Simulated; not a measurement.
The numbers below are computed, except where a source is named.
Cm2+, 94 electrons, occupied as [Rn] 5f8. Level of theory: scalar-relativistic Kohn-Sham, PBEsol, spin-polarised, spherical densities, finite nucleus; open shells are filled with parallel spins first (spin-orbit coupling, left out, can overturn this in heavy ions); Fermi nuclear charge, rms radius 5.8153 fm (a radial shooting solver on a logarithmic mesh with Libxc functionals).

Local quantities along the radius. ELF = 1/(1 + alpha^2) is the electron localisation function; alpha = (tau - tau_W)/tau_unif compares the Pauli kinetic energy density with that of the uniform gas (summed over spins); r v_xc is r times the local exchange-correlation potential of spin up (hartree bohr); s = |grad rho|/(2 (3 pi^2)^(1/3) rho^(4/3)) is the reduced gradient. tau is taken from the large components.

r (bohr),ELF,alpha,r v_xc,s
0.0007045,1.000,0.01745,-0.1315,1.123
0.0008136,1.000,0.01852,-0.1407,1.042
0.0009396,1.000,0.01979,-0.1513,0.9699
0.001094,1.000,0.02140,-0.1641,0.9040
0.001263,0.999,0.02325,-0.1779,0.8502
0.001471,0.999,0.02565,-0.1943,0.8017
0.001698,0.999,0.02846,-0.2114,0.7632
0.001961,0.999,0.03198,-0.2302,0.7315
0.002283,0.999,0.03673,-0.2518,0.7050
0.002637,0.998,0.04255,-0.2738,0.6863
0.003046,0.997,0.05018,-0.2971,0.6735
0.003545,0.996,0.06104,-0.3229,0.6663
0.004095,0.994,0.07520,-0.3480,0.6655
0.004729,0.991,0.09498,-0.3733,0.6704
0.005505,0.985,0.1252,-0.3997,0.6816
0.006358,0.973,0.1674,-0.4235,0.6974
0.007401,0.948,0.2349,-0.4467,0.7179
0.008548,0.900,0.3327,-0.4660,0.7378
0.009872,0.813,0.4794,-0.4823,0.7521
0.01149,0.668,0.7045,-0.4964,0.7495
0.01327,0.510,0.9797,-0.5080,0.7148
0.01533,0.389,1.254,-0.5212,0.6365
0.01784,0.336,1.405,-0.5439,0.5130
0.02061,0.363,1.324,-0.5825,0.3922
0.0238,0.458,1.089,-0.6397,0.3093
0.02771,0.593,0.8284,-0.7112,0.2816
0.032,0.696,0.6601,-0.7777,0.3025
0.03725,0.745,0.5854,-0.8361,0.3548
0.04302,0.725,0.6165,-0.8738,0.4154
0.04968,0.629,0.7673,-0.8918,0.4650
0.05784,0.469,1.065,-0.8955,0.4661
0.0668,0.360,1.332,-0.9058,0.3848
0.07714,0.374,1.294,-0.9577,0.2633
0.08981,0.511,0.9788,-1.062,0.2005
0.1037,0.651,0.7320,-1.161,0.2327
0.1207,0.703,0.6502,-1.226,0.3230
0.1394,0.627,0.7711,-1.230,0.4167
0.161,0.437,1.135,-1.191,0.4465
0.1875,0.313,1.482,-1.175,0.3194
0.2165,0.404,1.214,-1.276,0.1726
0.2501,0.604,0.8105,-1.408,0.1718
0.2911,0.711,0.6369,-1.499,0.2780
0.3362,0.681,0.6844,-1.486,0.4134
0.3883,0.519,0.9630,-1.386,0.5317
0.452,0.323,1.446,-1.262,0.5139
0.522,0.338,1.401,-1.261,0.3449
0.6077,0.539,0.9248,-1.361,0.2770
0.7018,0.642,0.7465,-1.426,0.3466
0.8105,0.598,0.8194,-1.430,0.4452
0.9436,0.486,1.029,-1.389,0.5109
1.09,0.426,1.160,-1.348,0.5129
1.258,0.458,1.089,-1.321,0.5052
1.465,0.534,0.9333,-1.286,0.5593
1.692,0.567,0.8737,-1.224,0.6903
1.954,0.522,0.9576,-1.121,0.9059
2.275,0.383,1.268,-0.9671,1.260
2.627,0.207,1.957,-0.7807,1.789
3.058,0.069,3.670,-0.5884,2.687
3.532,0.016,7.755,-0.4764,4.098
4.079,0.003,18.65,-0.4037,6.506
4.749,0.000,52.34,-0.3089,11.09
5.484,0.000,149.2,-0.2099,19.31

On this mesh the ELF has minima near r = 0.018, 0.067, 0.19, 0.45, 1.1 bohr, which separate the shells, and maxima near 0.037 (0.74), 0.12 (0.70), 0.29 (0.71), 0.70 (0.64), 1.7 (0.57).

Self-consistent cycle (total energy in hartree, residual of the potential): 1: -31173.05914, 2e+01; 2: -31190.14436, 1e+01; 3: -31191.95771, 1e+00; 4: -31191.27671, 9e-01; 5: -31191.44279, 3e-01; 6: -31191.47895, 8e-02; 7: -31191.48164, 4e-03; 8: -31191.48171, 6e-03; 9: -31191.48174, 5e-04; 10: -31191.48174, 3e-04; 11: -31191.48174, 2e-06; 12: -31191.48174, 6e-06; 13: -31191.48174, 2e-07; 14: -31191.48174, 3e-08; 15: -31191.48174, 1e-08.

Timing: the calculation behind this took 0.46 s of wall time on one thread (processor not recorded).
